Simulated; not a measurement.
## Molecular dynamics of Cl2H4SSi

Input file:

```yaml
crystal:
  periodic: [false, false, false]
  atoms:
    - { symbol: Si, position_ang: [0.287151, 0.170404, 0.015742] }
    - { symbol: H, position_ang: [-0.29276, 0.133969, 1.615677] }
    - { symbol: Cl, position_ang: [2.158774, -0.475566, -0.602912] }
    - { symbol: Cl, position_ang: [-0.900875, 1.347581, -1.183533] }
    - { symbol: H, position_ang: [-0.409889, -1.125844, -0.087371] }
    - { symbol: S, position_ang: [1.202302, 2.17244, 1.059019] }
    - { symbol: H, position_ang: [2.273732, 1.580123, 1.61144] }
    - { symbol: H, position_ang: [0.181966, 0.992491, 1.690538] }
basis:
  gaussian: { orbitals: def2-SVP }
hamiltonian:
  xc: { name: BHLYP }
  dispersion: d4
md:
  timestep: 0.5
  n_steps: 200
  ensemble: nve
  temperature: 100.0
  initial_velocities: maxwell_boltzmann
  seed: 10041
```

Run as:

```bash
$ dft run input.yaml --threads 2 --pin off --max-ram 3072MiB --backend cpu --events-out ev --progress --plain --runs-dir out
```

It starts at the highest image of a converged band. Of that band: The profile has 2 maxima (images 1, 6) with wells between them (image 4): this band takes more than one step, which may be the mechanism or a detour left from its start path. Neighbouring images differ by up to 2.5 eV, so the band resolves the path poorly. A vibrational analysis at the climbing image gives one clearly imaginary mode, 1462i cm⁻¹: a first-order saddle point.

Output, in part (step lines, the closing report, with atoms numbered from 0):

```
md step     0: t =     0.00 fs  T =   100.0 K  F+E_penalty+E_count = -43809.90461749 eV  E_kin = 0.077556 eV  conserved = -43809.82706149 eV  (25 SCF iters)
md step     1: t =     0.50 fs  T =    99.3 K  F+E_penalty+E_count = -43809.90404675 eV  E_kin = 0.076998 eV  conserved = -43809.82704852 eV  (26 SCF iters)
md step     2: t =     1.00 fs  T =    97.3 K  F+E_penalty+E_count = -43809.90251157 eV  E_kin = 0.075492 eV  conserved = -43809.82701941 eV  (24 SCF iters)
md step     3: t =     1.50 fs  T =    94.8 K  F+E_penalty+E_count = -43809.90046514 eV  E_kin = 0.073485 eV  conserved = -43809.82697989 eV  (24 SCF iters)
md step     4: t =     2.00 fs  T =    92.3 K  F+E_penalty+E_count = -43809.89852442 eV  E_kin = 0.071587 eV  conserved = -43809.82693774 eV  (24 SCF iters)
md step     5: t =     2.50 fs  T =    90.8 K  F+E_penalty+E_count = -43809.89735331 eV  E_kin = 0.070454 eV  conserved = -43809.82689931 eV  (24 SCF iters)
md step     6: t =     3.00 fs  T =    91.1 K  F+E_penalty+E_count = -43809.89756075 eV  E_kin = 0.070692 eV  conserved = -43809.82686890 eV  (24 SCF iters)
md step     7: t =     3.50 fs  T =    93.8 K  F+E_penalty+E_count = -43809.89963192 eV  E_kin = 0.072784 eV  conserved = -43809.82684791 eV  (24 SCF iters)
[... lines left out ...]
Total energy: -43811.65025170 eV, -1610.0484501468 hartree
Atom 0 at    -0.122389    -0.935597    -0.971471 Å, force     1.645659     3.096389    -0.088904 eV/Å
Atom 1 at    -0.652589    -1.547457     0.160716 Å, force    -0.921808    -0.848111     1.335239 eV/Å
Atom 2 at     1.841508    -0.366564    -0.437945 Å, force    -0.338761    -0.986202    -0.440302 eV/Å
Atom 3 at    -0.784112     1.135826    -0.965671 Å, force    -0.381386    -1.723470    -0.537353 eV/Å
Atom 4 at    -0.238292    -1.817249    -2.146869 Å, force     0.007390     0.505258    -0.202156 eV/Å
Atom 5 at     1.751833     3.256823     1.590936 Å, force     1.658496     1.576151     0.077442 eV/Å
Atom 6 at     2.695324     2.599736     2.299925 Å, force    -0.217440     0.137116    -0.164501 eV/Å
Atom 7 at     0.932516     2.285515     1.640840 Å, force    -1.452150    -1.757129     0.020534 eV/Å
Dipole moment:    -0.244650    -0.763994    -0.079979 e Å
```

The steps, from the saved trajectory:

```tsv
time (fs)	T (K)	potential energy less start (eV)	conserved less start (meV/atom)
0.0	100	0.000	0.00
3.0	91	0.007	0.02
6.0	156	-0.043	0.04
9.0	458	-0.277	0.03
12.0	760	-0.513	-0.12
15.0	1319	-0.948	-0.35
18.0	1524	-1.105	-0.10
21.0	1682	-1.226	0.02
24.0	2243	-1.664	-0.31
27.0	2319	-1.721	-0.08
30.0	2300	-1.707	-0.05
33.0	2320	-1.722	0.00
36.0	2695	-2.015	-0.30
39.0	2593	-1.932	0.15
42.0	2668	-1.994	-0.23
45.0	2276	-1.687	0.07
48.0	2554	-1.905	-0.27
51.0	2261	-1.674	0.27
54.0	2556	-1.908	-0.35
57.0	2226	-1.648	0.14
60.0	2742	-2.051	-0.22
63.0	2786	-2.083	0.06
66.0	2997	-2.249	-0.33
69.0	2766	-2.068	-0.05
72.0	2699	-2.016	-0.03
75.0	2672	-1.996	-0.19
78.0	2471	-1.841	-0.25
81.0	2147	-1.587	0.03
84.0	2275	-1.688	-0.05
87.0	2615	-1.953	-0.24
90.0	2781	-2.081	-0.24
93.0	2577	-1.921	-0.04
96.0	2414	-1.794	0.01
99.0	2552	-1.905	-0.38
```

All steps were run. The conserved energy stayed within 0.41 meV per atom of its start (net change -0.11 meV per atom), so the integration is sound. The kinetic energy rose, since the run started high on the potential surface and went downhill. It ends in pieces (Cl2H2Si + H2S), so much of that is their flight and rotation, not heat. A run of 0.1 ps of so small a system gives no equilibrium averages. The orbitals stay closed-shell, which can raise the energy where a bond breaks towards radicals; this wasn't checked here.

Between its relaxed ends the band would form Si1–S6, H2–H8 and break Si1–H2, S6–H8. These pairs go: Si1–S6 2.44 → 5.26 Å, H2–H8 0.98 → 4.40 Å, Si1–H2 1.70 → 1.39 Å, S6–H8 1.68 → 1.27 Å. In the last frame they stand as before the step (other bonds may differ from the relaxed reactants and products). It ends as Cl2H2Si + H2S. Pairs count as bonded within 1.25 times the sum of covalent radii (0.12 Å more for H–H).

Last frame:

```xyz
8
Properties=species:S:1:pos:R:3
Si -0.122 -0.936 -0.972
H -0.653 -1.548 0.161
Cl 1.841 -0.367 -0.438
Cl -0.784 1.136 -0.966
H -0.238 -1.817 -2.147
S 1.752 3.257 1.591
H 2.695 2.600 2.300
H 0.932 2.285 1.641
```

The run took 7 min on 2 threads of Arm Neoverse V1, with other jobs on the host, peak memory 0.2 GiB.
